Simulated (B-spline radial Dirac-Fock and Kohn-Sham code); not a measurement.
**Atomic dubnium: differential elastic cross section for electrons at 800 eV**

Level of theory: relativistic (Dirac) partial waves in the static field of the Dirac-Fock atom with Furness-McCarthy exchange, without polarisation or absorption potentials; a radial atomic solver.

Input of the calculation (task.json; shells as n, l, electrons):

```json
{"items": [{
  "Z": 105,
  "q": 0,
  "cfg": [[1, 0, 2], [2, 0, 2], [2, 1, 6], [3, 0, 2], [3, 1, 6], [3, 2, 10], [4, 0, 2], [4, 1, 6], [4, 2, 10], [4, 3, 14], [5, 0, 2], [5, 1, 6], [5, 2, 10], [5, 3, 14], [6, 0, 2], [6, 1, 6], [6, 2, 3], [7, 0, 2]],
  "A": 268,
  "rrms": 5.9599,
  "do": "elastic",
  "energies": [[800.0, 0]],
  "theta": [0, 10, 20, 30, 40, 50, 60, 70, 80, 90, 100, 110, 120, 130, 140, 150, 160, 170, 180]
}]}
```

Launch: `python xray2_run.py task.json out`

```tsv
θ (°)	dσ/dΩ (a₀²/sr)	Sherman function
0	195	0.000
10	22.4	0.004
20	3.50	0.023
30	1.12	-0.033
40	0.308	-0.169
50	0.484	0.085
60	0.503	0.202
70	0.122	0.451
80	0.0477	-0.643
90	0.368	-0.170
100	0.432	-0.085
110	0.129	-0.088
120	0.0326	-0.493
130	0.263	-0.110
140	0.292	-0.083
150	0.0392	-0.169
160	0.138	0.037
170	0.774	0.007
180	1.17	0.000
```

Question: What integrated cross sections go with this distribution?

Answer: The total elastic cross section is 13.0 a₀², the first transport cross section 3.16 a₀² and the second, weighted with (3/2) sin²θ, 3.77 a₀². The mean deflection is ⟨1 − cos θ⟩ = 0.243, and 12 % of the collisions scatter beyond 90°.

On this grid of angles the cross section has minima near 40°, 80°, 120°, 150°, from interference among the few low partial waves with large phase shifts.
